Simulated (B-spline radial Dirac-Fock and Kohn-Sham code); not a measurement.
Neutral radon: differential elastic cross section for electrons at 6.01 keV

Model: relativistic (Dirac) partial waves in the static field of the Dirac-Fock atom with Furness-McCarthy exchange, without polarisation or absorption potentials. Program: a B-spline atomic structure program.

Input file task.json (cfg lists n, l and occupation; rrms is the nuclear radius in fm):

```json
{"items": [{
  "Z": 86,
  "q": 0,
  "cfg": [[1, 0, 2], [2, 0, 2], [2, 1, 6], [3, 0, 2], [3, 1, 6], [3, 2, 10], [4, 0, 2], [4, 1, 6], [4, 2, 10], [4, 3, 14], [5, 0, 2], [5, 1, 6], [5, 2, 10], [6, 0, 2], [6, 1, 6]],
  "A": 222,
  "rrms": 5.6915,
  "do": "elastic",
  "energies": [[6010.0, 0]],
  "theta": [0, 0.5, 1, 2, 4, 8, 12, 16, 24, 32, 45, 60, 75, 90, 105, 120, 135, 150, 165, 180]
}]}
```

Launch: `python xray2_run.py task.json out`

```
θ (°)  dσ/dΩ (a₀²/sr)  Sherman function
    0             320             0.000
  0.5             310             0.000
    1             280             0.000
    2             195             0.000
    4            67.3             0.000
    8            10.5            -0.001
   12            3.15            -0.002
   16            1.39            -0.002
   24           0.439             0.010
   32           0.195             0.025
   45          0.0784            -0.017
   60          0.0414            -0.092
   75          0.0283             0.021
   90          0.0184             0.214
  105          0.0104             0.232
  120         0.00965            -0.191
  135          0.0194            -0.272
  150          0.0369            -0.161
  165          0.0538            -0.070
  180          0.0607             0.000
```

The total elastic cross section is 4.85 a₀², the first transport cross section 0.363 a₀² and the second, weighted with (3/2) sin²θ, 0.477 a₀². The mean deflection is ⟨1 − cos θ⟩ = 0.0748, and 2.5 % of the collisions scatter beyond 90°.

On this grid of angles the cross section has a minimum near 120°.

Values without a named source are computed, but for edge energies of neutral atoms, which are taken from tables.
